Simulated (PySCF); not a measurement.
C3H7PSi.
Structure used (GFN2-xTB), in Å, numbered top down from 1:
```xyz
12
C3H7PSi angstrom
C      2.6180    0.3088   -0.3388
C      1.2823   -0.0016    0.1155
C      0.1731   -0.2689    0.5080
Si    -1.5728   -0.6128    0.9956
P     -3.0161    0.2298   -0.5079
H      2.5704    0.9075   -1.2485
H      3.1527    0.8705    0.4269
H      3.1644   -0.6105   -0.5482
H     -1.7857   -2.0630    1.0430
H     -1.8521    0.0331    2.2822
H     -2.3393   -0.2539   -1.6114
H     -2.3937    1.4604   -0.5983
```

Theory: TDDFT PBE0/def2-SVPD, vertical, gas phase, core orbitals frozen in the response in PySCF 2.14.0, density-fitted response routines. GFN2-xTB frequencies show an imaginary mode (26i cm⁻¹), so this geometry is no minimum at that level.

Ground-to-excited transition dipoles (e·a0, same axes as the geometry; the sign carries no meaning), for the states with f of 0.002 or more among the lowest 6:

```tsv
state	E (eV)	μx	μy	μz
S2	5.990	0.937	-0.103	0.239
S4	6.448	0.335	0.102	-0.155
S5	6.508	-0.007	0.184	0.108
S6	6.657	0.993	-0.117	0.242
```

(1) Work out the oscillator strengths.

(2) What angle do the transition dipoles of S2 and S6 make?

(3) How is the summed strength of these states shared among x, y and z?

(4) What peak molar absorption coefficient would the strongest computed level give as a lone Gaussian band 0.5 eV wide at half height?

## Answers

(1) f = (2/3) ΔE |μ|² with ΔE in hartree (27.2114 eV).

```json
{"state": "S2", "|μ|² (au)": "0.946", "|μ| (D)": "2.47", "f": "0.139"}
{"state": "S4", "|μ|² (au)": "0.147", "|μ| (D)": "0.97", "f": "0.023"}
{"state": "S5", "|μ|² (au)": "0.046", "|μ| (D)": "0.54", "f": "0.007"}
{"state": "S6", "|μ|² (au)": "1.059", "|μ| (D)": "2.62", "f": "0.173"}
```

(2) |cos θ| = |μa·μb| / (|μa| |μb|) = 1.00, so θ ≈ 1° (taken between 0 and 90°, since the signs are arbitrary).

(3) (2/3) Σ ΔE μα² gives 0.308 for x, 0.011 for y and 0.024 for z, 0.342 in all.

(4) ε(max) = 2.175×10⁸ f / FWHM, with the width in cm⁻¹. S6: 2.175×10⁸ × 0.1727 / 4033 ≈ 9300 L mol⁻¹ cm⁻¹.

Time: 12 s wall (with the writing of density and orbital grids); peak memory 0.70 GiB. Hardware: one thread of an Intel Xeon 6975P-C, no GPU, shared host.

One conformer stands for the species.
